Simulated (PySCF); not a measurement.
**Atomic charges by several schemes**

(H2Al-mu-SeMe)2, C₂H₁₀Al₂Se₂.
Geometry (PBE0-D3(BJ)/def2-SVP, Å), atoms numbered from 1 in this order:
```xyz
16
C2H10Al2Se2 angstrom
Al    -0.7553   -1.1891    1.5006
H     -1.7737   -2.3545    1.8490
H      0.2222   -0.4297    2.5045
Se     0.6652   -1.9818   -0.3979
C      2.0908   -0.6339   -0.2888
Al    -1.0103   -0.6340   -1.6681
H     -0.1884    0.4536   -2.4954
H     -2.1138   -1.6302   -2.2204
Se    -2.0195    0.5750    0.2706
C     -0.7230    2.0429    0.4326
H      3.0414   -1.1544   -0.4560
H      2.0897   -0.1740    0.7074
H      1.9402    0.1276   -1.0642
H     -1.2948    2.9571    0.6331
H     -0.0389    1.8401    1.2660
H     -0.1663    2.1513   -0.5066
```

Density: PBE0/pcSseg-1 (pcSseg-2 on Al) (PySCF); schemes: Mulliken, IAO, Hirshfeld and ESP-fitted. The structure is a single PBE0-D3(BJ)/def2-SVP conformer in the gas phase; no vibrational or solvent corrections. The calculation is non-relativistic, for selenium too.

**Question.** What partial charge does each atom carry?

**Answer.** In e:

```json
{"atom": "Al1", "environment": "aluminium bonded to 2 Se and 2 H", "Mulliken": "+0.583", "IAO": "+0.419", "Hirshfeld": "+0.286", "ESP-fitted": "+0.545"}
{"atom": "H2", "environment": "hydrogen on Al1", "Mulliken": "-0.151", "IAO": "-0.181", "Hirshfeld": "-0.170", "ESP-fitted": "-0.225"}
{"atom": "H3", "environment": "hydrogen on Al1", "Mulliken": "-0.179", "IAO": "-0.199", "Hirshfeld": "-0.169", "ESP-fitted": "-0.216"}
{"atom": "Se4", "environment": "selenium bonded to 2 Al and C", "Mulliken": "-0.414", "IAO": "-0.020", "Hirshfeld": "+0.022", "ESP-fitted": "-0.207"}
{"atom": "C5", "environment": "carbon bonded to Se and 3 H", "Mulliken": "-0.333", "IAO": "-0.515", "Hirshfeld": "-0.117", "ESP-fitted": "-0.232"}
{"atom": "Al6", "environment": "aluminium bonded to 2 Se and 2 H", "Mulliken": "+0.583", "IAO": "+0.419", "Hirshfeld": "+0.286", "ESP-fitted": "+0.553"}
{"atom": "H7", "environment": "hydrogen on Al6", "Mulliken": "-0.179", "IAO": "-0.198", "Hirshfeld": "-0.169", "ESP-fitted": "-0.219"}
{"atom": "H8", "environment": "hydrogen on Al6", "Mulliken": "-0.150", "IAO": "-0.182", "Hirshfeld": "-0.170", "ESP-fitted": "-0.227"}
{"atom": "Se9", "environment": "selenium bonded to 2 Al and C", "Mulliken": "-0.414", "IAO": "-0.019", "Hirshfeld": "+0.022", "ESP-fitted": "-0.201"}
{"atom": "C10", "environment": "carbon bonded to Se and 3 H", "Mulliken": "-0.333", "IAO": "-0.515", "Hirshfeld": "-0.117", "ESP-fitted": "-0.273"}
{"atom": "H11", "environment": "hydrogen on C5", "Mulliken": "+0.165", "IAO": "+0.171", "Hirshfeld": "+0.053", "ESP-fitted": "+0.142"}
{"atom": "H12", "environment": "hydrogen on C5", "Mulliken": "+0.164", "IAO": "+0.162", "Hirshfeld": "+0.047", "ESP-fitted": "+0.095"}
{"atom": "H13", "environment": "hydrogen on C5", "Mulliken": "+0.164", "IAO": "+0.162", "Hirshfeld": "+0.047", "ESP-fitted": "+0.097"}
{"atom": "H14", "environment": "hydrogen on C10", "Mulliken": "+0.165", "IAO": "+0.171", "Hirshfeld": "+0.053", "ESP-fitted": "+0.154"}
{"atom": "H15", "environment": "hydrogen on C10", "Mulliken": "+0.164", "IAO": "+0.163", "Hirshfeld": "+0.047", "ESP-fitted": "+0.107"}
{"atom": "H16", "environment": "hydrogen on C10", "Mulliken": "+0.164", "IAO": "+0.162", "Hirshfeld": "+0.047", "ESP-fitted": "+0.107"}
```

Mean size of the charges over all atoms: Mulliken 0.269 e, IAO 0.229 e, ESP-fitted 0.225 e, Hirshfeld 0.114 e. Each set sums to the total charge, 0, to within 0.001 e. The Mulliken scheme counts on each atom the diagonal of the density matrix times the overlap matrix over that atom's basis functions.

Lowest charge. The schemes don't all agree: Mulliken Se4 and Se9 (-0.414); IAO C5 and C10 (-0.515); Hirshfeld H2 and H8 (-0.170); ESP-fitted C10 (-0.273).

Highest charge. All schemes pick atoms of one kind: Mulliken Al1 and Al6 (+0.583); IAO Al1 and Al6 (+0.419); Hirshfeld Al1 and Al6 (+0.286); ESP-fitted Al6 (+0.553).

**Question.** Sum the charges by element.

**Answer.** 
| element | atoms | Mulliken | IAO | Hirshfeld | ESP-fitted |
| --- | --- | --- | --- | --- | --- |
| Al | 2 | +1.165 | +0.839 | +0.572 | +1.098 |
| H | 10 | +0.328 | +0.231 | -0.383 | -0.185 |
| Se | 2 | -0.827 | -0.039 | +0.045 | -0.408 |
| C | 2 | -0.666 | -1.030 | -0.234 | -0.505 |

**Question.** How closely do the schemes follow one another over all atoms?

**Answer.** Correlation coefficient and root-mean-square difference: Mulliken with ESP-fitted 0.96, 0.092 e; Hirshfeld with ESP-fitted 0.93, 0.141 e; IAO with ESP-fitted 0.89, 0.128 e; IAO with Hirshfeld 0.87, 0.166 e; Mulliken with IAO 0.85, 0.165 e; Mulliken with Hirshfeld 0.79, 0.214 e.

**Question.** How many electrons does the Mulliken scheme count on Al6?

**Answer.** Z − q = 13 − (+0.583) ≈ 12.418.

These values come from a run that also computed NMR shieldings. Hardware: an Arm Neoverse V1 with one thread, no GPU, on a shared host. Cost: 72 s of wall time (with the writing of density and orbital grids), 1.4 GiB resident at most.
